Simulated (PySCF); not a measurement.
Here is a job for PySCF.
```python
from pyscf import gto, scf, mcscf
import numpy

mol = gto.Mole()
mol.atom = '''
    Te    0.070989    0.008631    0.351819
    O    -0.040585    1.463921   -1.016009
    H     0.819937    1.673824   -1.379567
    N    -0.436754   -1.533795   -0.847437
    H     0.223420   -1.686463   -1.598223
    H    -2.085702   -1.312692   -1.584085
'''
mol.basis = 'sto-3g'
mol.charge = 0
mol.spin = 0
mol.verbose = 4
mol.build()

mf = scf.RHF(mol)
mf.kernel()
mc = mcscf.CASSCF(mf, 6, 4)
mc.fix_spin_(ss=0.0)
mc = mc.state_average_([0.5, 0.5])
mc.kernel()
```

Question: What is the computed SCF-reference dipole moment (PySCF with SA2-CASSCF(4,6)/STO-3G)?

Answer: 2.17 D

Question: Give the SCF-reference HOMO-LUMO gap at the level SA2-CASSCF(4,6)/STO-3G.

Answer: 10.93 eV

Question: What total energy of the lowest state does SA2-CASSCF(4,6)/STO-3G give?

Answer: -6676.2896 Eh

Question: Estimate the SCF-reference Mulliken (on the basis functions themselves) charges in atom order that SA2-CASSCF(4,6)/STO-3G returns for this input.

Answer: Te1 0.45, O2 -0.39, H3 0.18, N4 -0.41, H5 0.15, H6 0.02
